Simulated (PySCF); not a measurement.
Level of theory: TPSSh-D3(BJ)/def2-TZVP // PBE0-D3(BJ)/def2-SVP in PySCF. Gas-phase values, no solvent. One relaxed conformer stands for a flexible species; it need not be the lowest. Excitations are Tamm–Dancoff values on a coarser integration grid. The basis has no diffuse functions, so Rydberg states are missing or too high.

Reference species (SMILES): `C=C[C@]12CC[C@H](CC1)C2` (C–C–C–C torsion 119°) (neutral, multiplicity 1).

The T1 excitation (TDA) is 4.39 eV. The S1 oscillator strength is 0.008.

Changed species: `C([C@@H]1C[C@@H]2CC[C@H]1C2)=C` (C–C–C–C torsion 128°).

Question: Give the shifts of the T1 excitation (TDA) and S1 oscillator strength.

Answer: the T1 excitation (TDA) falls by 0.04 eV, to 4.35 eV; the S1 oscillator strength hardly moves.
